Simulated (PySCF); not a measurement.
C2H6SSe (SMILES CC[Se]S), singlet, at a GFN2-xTB geometry. Base run: PySCF with M062X/6-31G.

Input for PySCF:
```python
from pyscf import gto, scf, dft, solvent

mol = gto.M(
    atom='''
Se    0.18780173    0.17169462    0.76412780
C     0.77659333   -1.39491397   -0.31192839
C     1.32133713   -0.99153453   -1.66442038
H    -0.08467062   -2.05910247   -0.40462142
H     1.53574986   -1.87656944    0.30439133
H     2.19103120   -0.34725302   -1.55319095
H     0.56567817   -0.45573709   -2.23714675
H     1.61339919   -1.87738660   -2.22550687
S    -1.39856028    0.92770655   -0.50307690
H    -2.41706491    0.25381792    0.04305251
''',
    basis='6-31g',
    verbose=3,
)

mf = dft.RKS(mol)
mf.xc = 'm062x'
mf.kernel()
```

Variants of this job, named by their change:

```csv
change,ΔE vs base (kcal/mol),dipole (D),HOMO-LUMO gap (eV)
base,0.000,2.43,7.80
model = SS(V)PE; solvent = chloroform,?,2.94,7.82
model = IEF-PCM; solvent = tetrahydrofuran,-3.68,3.04,7.82
model = IEF-PCM; solvent = chloroform; lebedev_order = 41,-3.18,2.96,7.82
model = IEF-PCM; solvent = dichloromethane,-3.85,3.07,7.82
model = IEF-PCM; solvent = chloroform; vdw_scale = 1.4,?,?,7.80
model = IEF-PCM; solvent = chloroform; vdw_scale = 1.1,-4.38,3.03,7.83
model = IEF-PCM; solvent = chloroform,-3.17,2.95,7.82
model = ddCOSMO; solvent = chloroform,-2.59,2.93,7.82
model = COSMO; solvent = chloroform,-3.20,2.95,7.82
model = IEF-PCM; solvent = chloroform; lebedev_order = 11,?,2.94,7.81
model = IEF-PCM; solvent = n-hexane,-1.55,2.68,7.81
```

### Question
Complete the blanks.

### Answer

- model = SS(V)PE; solvent = chloroform, ΔE vs base (kcal/mol): -3.13
- model = IEF-PCM; solvent = chloroform; vdw_scale = 1.4, ΔE vs base (kcal/mol): -1.78
- model = IEF-PCM; solvent = chloroform; vdw_scale = 1.4, dipole (D): 2.82
- model = IEF-PCM; solvent = chloroform; lebedev_order = 11, ΔE vs base (kcal/mol): -3.09

The base is the gas phase, so ΔE is the electrostatic part of solvation at a fixed geometry, without cavity and dispersion terms.
